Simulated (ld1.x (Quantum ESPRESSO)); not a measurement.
**Configuration tests for carbon (ultrasoft)**

ld1.x (Quantum ESPRESSO) 7.5 input, shortened:

```
&input
   title='C', zed=6., rel=1, dft='PZ', iswitch=3,
   config='[He] 2s2 2p1'
 /
 &inputp
   pseudotype=3, tm=.true., lloc=-1, rcloc=1.05,
   nlcc=.false.
 /
4
2S  1  0   2.00   0.00  1.00  1.10  0.0
2S  1  0   0.00   0.40  1.00  1.10  0.0
2P  2  1   1.00   0.00  1.85  2.50  0.0
2P  2  1   0.00   0.05  1.85  2.50  0.0
 &test
   configts(1)='2s2 2p1'
 /
```

Energies are relative to the spin-unpolarised reference configuration 2s2 2p1; without spin polarisation the order of configurations can differ from experiment. Not all tests gave a result: test run stopped at test 4 of 9 (negative norm?).

Its overlap operator is not positive definite in a basis up to 400 Ry (lowest eigenvalue p -6.60), so the file is unfit for use: the generalised eigenproblem breaks down once the basis is large enough, and its test numbers describe a broken file.

```json
{"valence configuration": "2s2 2p2", "charge": "0", "ΔE all-electron (eV)": "-10.988", "error AE − PS (meV)": "-376"}
{"valence configuration": "2s2 2p0", "charge": "+2", "ΔE all-electron (eV)": "24.259", "error AE − PS (meV)": "+105"}
{"valence configuration": "2s1 2p0", "charge": "+3", "ΔE all-electron (eV)": "72.229", "error AE − PS (meV)": "+369"}
```

The ghost test of this file was not conclusive.

The run behind this took 0.82 s (wall time) on one thread (processor not recorded).
